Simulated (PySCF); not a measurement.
F₂S. Atoms are numbered in the order given.

```xyz
3

F      0.0000    -1.2073     0.4897
S      0.0000     0.0000    -0.5509
F      0.0000     1.2073     0.4897
```

Geometry optimised at ωB97X-D3(BJ)/def2-TZVP.

Method: B3LYP/def2-TZVPD (PySCF).

Mulliken values depend strongly on the basis, most of all with diffuse functions as here. ESP charges are fitted to the potential on shells at 1.4 to 2.0 van der Waals radii. Atomic charges (e):

```tsv
atom	IAO	Mulliken	ESP fit	meta-Löwdin
F1	-0.42	-0.19	-0.09	-0.38
S2	0.85	0.39	0.18	0.77
F3	-0.42	-0.19	-0.09	-0.38
```
